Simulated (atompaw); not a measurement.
Ag PAW (atompaw): all-electron and pseudo phase curves

| Property | Result |
| --- | --- |
| Element | Ag (Z = 47) |
| Generator | atompaw 4.2.0.5 |
| Type | PAW |
| Functional | PBE |
| Relativity | scalar-relativistic |
| Frozen core | [Ar] 3d10 |
| Valence charge | 19 |
| Reference configuration | 4s2 4p6 4d10 5s0 5p0 (charge +1) |
| Partial waves | 4s (bound): rc 1.55 bohr; 5s (bound, empty): rc 1.55 bohr; 4p (bound): rc 1.55 bohr; 5p (bound, empty): rc 1.55 bohr; 4d (bound): rc 1.55 bohr; 4d channel at 1.1 Ry: rc 1.45 bohr |
| Local potential | bessel scheme, radius 0.88 bohr |
| Core correction | smooth core density matched at 1.10 bohr |
| Augmentation charge | besselshape compensation charge, radius 1.10 bohr; PAW radius 1.55 bohr; waves and projectors: custom polynom vanderbiltortho |

The phase is arctan(r·u′/u) with u = r·R(r), unwrapped; energies in Ry, scanned from -10 to 5 Ry. A pole is an energy at which the radial function vanishes at the test radius. The pseudo phase is shifted by a multiple of π to meet the all-electron one at the reference energy, and phase errors are pseudo minus all-electron; the curves can meet again beyond the range given. Levels narrower than the energy grid can be missing from the lists of poles.

For each channel, where are the poles, and over which energies does the pseudopotential scatter like the atom?

```tsv
channel	radius (bohr)	reference energy (Ry)	poles, all-electron	poles, pseudo	unbroken range about the reference energy with phases within 0.05 rad	phase error 1 Ry above the reference energy (rad)
s	1.55	-0.83	-6.77	-6.77	the whole range	-0.000
p	1.55	-0.46	-3.65	-3.65	the whole range	-0.000
d	1.55	-1.15	1.30	-4.18, 1.30	above -4.0	+0.000
```

Note: ghost state, extra bound levels that the all-electron valence spectrum of the same l lacks: d at -56.9 eV. A true bound ghost makes a file unfit for plane-wave use.

Phases in the d channel:

```tsv
E (Ry)	all-electron	pseudo
-10.00	1.349	4.489
-9.76	1.346	4.486
-9.52	1.342	4.482
-9.28	1.338	4.478
-9.04	1.334	4.474
-8.80	1.330	4.470
-8.56	1.326	4.465
-8.32	1.321	4.460
-8.08	1.316	4.455
-7.84	1.311	4.449
-7.60	1.305	4.444
-7.36	1.299	4.437
-7.12	1.293	4.431
-6.88	1.286	4.423
-6.64	1.278	4.415
-6.40	1.270	4.406
-6.16	1.261	4.397
-5.92	1.251	4.386
-5.68	1.240	4.374
-5.44	1.228	4.361
-5.20	1.214	4.345
-4.96	1.199	4.327
-4.72	1.182	4.304
-4.48	1.162	4.268
-4.24	1.139	4.077
-4.00	1.111	1.163
-3.76	1.079	1.101
-3.52	1.039	1.053
-3.28	0.990	1.000
-3.04	0.927	0.935
-2.80	0.844	0.851
-2.56	0.733	0.738
-2.32	0.579	0.583
-2.08	0.364	0.367
-1.84	0.075	0.077
-1.60	-0.265	-0.264
-1.36	-0.589	-0.589
-1.12	-0.847	-0.847
-0.88	-1.035	-1.035
-0.64	-1.169	-1.169
-0.40	-1.268	-1.268
-0.16	-1.342	-1.342
0.08	-1.400	-1.400
0.32	-1.446	-1.446
0.56	-1.485	-1.485
0.80	-1.517	-1.517
1.04	-1.545	-1.545
1.28	-1.569	-1.569
1.52	-1.591	-1.591
1.76	-1.610	-1.610
2.00	-1.628	-1.628
2.24	-1.645	-1.645
2.48	-1.661	-1.661
2.72	-1.676	-1.675
2.96	-1.691	-1.690
3.20	-1.705	-1.704
3.44	-1.719	-1.718
3.68	-1.733	-1.731
3.92	-1.747	-1.745
4.16	-1.762	-1.758
4.40	-1.776	-1.772
4.64	-1.792	-1.787
4.88	-1.808	-1.802
```

Run time: the atompaw run behind this took 3 s of wall time on one thread (processor not recorded).
